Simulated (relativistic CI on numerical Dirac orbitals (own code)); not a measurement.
## Electric-dipole lines of Rg⁴⁶⁺

These numbers are calculated, not measured: Dirac-Coulomb-Breit CI, orbitals from a KLI potential per configuration, model QED (radiative potential, 1s self-energy scaled to tabulated hydrogen-like ionisation energies up to Z = 110 and extrapolated), unscaled Slater integrals (own radial code, finite nucleus).

Configurations in the expansion (outside the closed core [Kr] 4d10): 4f14 5s2 5p3, 4f14 5s2 5p2 5d, 4f14 5s 5p4, 4f14 5s2 5p 5d2, 4f14 5p5, 4f14 5s2 5p2 5f, 4f14 5s 5p3 5d, 4f14 5s2 5p2 5g, 4f14 5s2 5p 5f2, 4f14 5s 5p3 5f, 4f14 5p3 5d2, 4f12 5s2 5p5, 4f14 5s2 5p 5d 5f, 4f14 5s 5p3 5g, 4f14 5s2 5p2 6s, 4f13 5s2 5p4. Levels of other configurations are missing.

```csv
λ vac (Å),Lower,Upper,A (s⁻¹),E lower (eV),E upper (eV)
28.490,4f14 5s2 5p2 5f 2F°_5/2 [14],4f14 5s2 5p 5d 5f 2F_5/2 [184],8.11e+12,418.706,853.896
28.588,4f14 5s2 5p2 5d 2D_3/2 [2],4f14 5s2 5p 5d2 2D°_3/2 [46],1.40e+13,166.959,600.647
28.621,4f14 5s2 5p2 5d 2G_7/2 [13],4f14 5s2 5p 5d2 2G°_7/2 [179],6.30e+12,417.177,850.371
28.643,4f14 5s2 5p2 5f 2F°_7/2 [18],4f14 5s2 5p 5d 5f 2D_5/2 [188],9.71e+12,432.895,865.756
28.718,4f14 5s2 5p3 2P°_3/2 [1],4f14 5s2 5p2 5d 2P_1/2 [17],8.39e+12,0.000,431.737
28.734,4f14 5s2 5p2 5d 2D_5/2 [3],4f14 5s2 5p 5d2 2P°_3/2 [60],9.47e+12,216.106,647.597
28.790,4f14 5s2 5p3 2P°_3/2 [1],4f14 5s2 5p2 5d 2D_3/2 [16],1.03e+13,0.000,430.655
28.866,4f14 5s2 5p3 2P°_3/2 [1],4f14 5s2 5p2 5d 2D_5/2 [15],8.04e+12,0.000,429.522
28.940,4f14 5s2 5p2 5f 2F°_7/2 [18],4f14 5s2 5p 5d 5f 2G_9/2 [187],8.49e+12,432.895,861.307
28.956,4f14 5s 5p4 2P_3/2 [9],4f14 5s 5p3 5d 2F°_5/2 [139],6.10e+12,373.723,801.907
28.958,4f14 5s2 5p2 5f 2F°_7/2 [18],4f14 5s2 5p 5d 5f 2F_7/2 [186],9.40e+12,432.895,861.051
28.963,4f14 5s2 5p2 5d 2D_5/2 [3],4f14 5s2 5p 5d2 2F°_7/2 [59],8.80e+12,216.106,644.190
28.979,4f14 5s2 5p2 5d 2D_5/2 [3],4f14 5s2 5p 5d2 4D°_5/2 [58],9.42e+12,216.106,643.955
29.041,4f14 5s2 5p3 2D°_5/2 [5],4f14 5s2 5p2 5d 2F_7/2 [74],5.85e+12,250.478,677.399
29.091,4f14 5s 5p4 4P_5/2 [7],4f14 5s 5p3 5d 4D°_7/2 [119],5.25e+12,358.160,784.358
29.149,4f14 5s 5p4 4P_5/2 [7],4f14 5s 5p3 5d 4P°_5/2 [118],6.72e+12,358.160,783.500
29.460,4f14 5s2 5p2 5d 2D_5/2 [15],4f14 5s2 5p 5d2 2G°_7/2 [179],6.75e+12,429.522,850.371
33.175,4f14 5s2 5p3 2P°_3/2 [1],4f14 5s 5p4 2P_3/2 [9],3.94e+12,0.000,373.723
33.241,4f14 5s2 5p2 5d 2G_7/2 [13],4f14 5s 5p3 5d 2G°_7/2 [130],4.06e+12,417.177,790.164
33.245,4f14 5s2 5p2 5d 2D_3/2 [2],4f14 5s 5p3 5d 2F°_5/2 [34],4.52e+12,166.959,539.903
33.843,4f14 5s2 5p2 5d 2D_5/2 [3],4f14 5s 5p3 5d 4D°_7/2 [41],2.57e+12,216.106,582.460
48.577,4f14 5s2 5p2 5d 2G_7/2 [13],4f14 5s2 5p2 5f 2H°_9/2 [66],2.09e+12,417.177,672.409
49.249,4f14 5s2 5p2 5d 2D_3/2 [2],4f14 5s2 5p2 5f 2F°_5/2 [14],1.28e+12,166.959,418.706
54.792,4f14 5s2 5p3 4S°_3/2 [4],4f14 5s2 5p2 5d 4P_5/2 [23],1.74e+12,246.049,472.331
55.554,4f14 5s2 5p2 5d 4P_5/2 [23],4f14 5s2 5p2 5f 2F°_7/2 [86],2.52e+12,472.331,695.509
55.708,4f14 5s2 5p3 2D°_5/2 [5],4f14 5s2 5p2 5d 2F_7/2 [24],1.62e+12,250.478,473.038
55.914,4f14 5s2 5p2 5d 2F_7/2 [24],4f14 5s2 5p2 5f 2G°_9/2 [85],2.30e+12,473.038,694.780
56.826,4f14 5s 5p4 2P_3/2 [9],4f14 5s 5p3 5d 2D°_5/2 [44],1.57e+12,373.723,591.905
57.191,4f14 5s2 5p2 5d 2D_5/2 [3],4f14 5s2 5p2 5f 2F°_7/2 [18],9.15e+11,216.106,432.895
57.372,4f14 5s2 5p3 2P°_3/2 [1],4f14 5s2 5p2 5d 2D_5/2 [3],8.60e+11,0.000,216.106
```

Terms are leading LS components. Brackets give the number of a level in order of energy, since labels repeat. The list gives strong lines, with weight on those to low levels, without lines whose two gauges differ by over a factor of 2.5, among the lowest 200 of 809 levels, so that lines to higher ones, which can be the strongest, are missing. Levels whose partners in the same complex of configurations lie outside the list can be far off, and so can their lines. Rates are taken at the computed energies, electric ones in the length gauge.

At this charge energies of transitions that change n are usually good to better than 1 %, and those within a shell (Δn = 0) to a few per cent.

LS names give the leading component of a level, which can be under half, so a name can repeat, a term be missing and a line seem to break the LS rules.

The run behind this took 1.8 s on one thread (processor not recorded).
